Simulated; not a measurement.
Q: Charge is removed step by step from the 4s1/2 level of Ag+, starting from [Kr] 4d10. Code: a radial shooting solver on a logarithmic mesh with Libxc functionals. Model: Dirac Kohn-Sham, PBE, spin-unpolarised, spherical densities, finite nucleus; Fermi nuclear charge, rms radius 4.5454 fm. At the starting occupation the eigenvalue is -103.21 eV. Estimate the energy to remove one whole electron from this level, the eigenvalue at the end, and how far E(n) bends from a straight line.

A: Delta-SCF 111.13 eV; final eigenvalue -119.43 eV; the deviation from the straight line is -2.029 eV at 0.5 electron removed, the largest on the grid computed. Slater's transition state (half an electron removed) gives 111.04 eV. Integrating minus the eigenvalue over the occupation (Janak's theorem) gives 111.13 eV. The mean slope of the eigenvalue, de/dn, is 16.2 eV per electron.

Timing: 5 timed runs behind this took 0.1 s of wall time each, on one thread (processor not recorded).
